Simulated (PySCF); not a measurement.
The PySCF input:
```python
from pyscf import gto, scf, dft, solvent

mol = gto.Mole()
mol.atom = '''
    B     0.28589783   -0.29983158    0.27163113
    Cl    1.93110362   -0.55152649   -0.17453163
    Cl   -0.33431165   -0.99367656    1.72181490
    Br   -0.81642722    0.79336028   -0.79034203
'''
mol.basis = 'cc-pvdz'
mol.verbose = 3
mol.build()

mf = dft.RKS(mol)
mf.xc = 'b3lyp'
mf = mf.PCM()
mf.with_solvent.method = 'IEF-PCM'
mf.with_solvent.eps = 2.3741
mf.kernel()
```

Q: What does this run give for the HOMO energy, Mulliken (on the basis functions themselves) charges in atom order?

A: 
```yaml
HOMO energy: -8.18 eV
Mulliken (on the basis functions themselves) charges in atom order: B1 0.05, Cl2 -0.02, Cl3 -0.02, Br4 -0.02
```
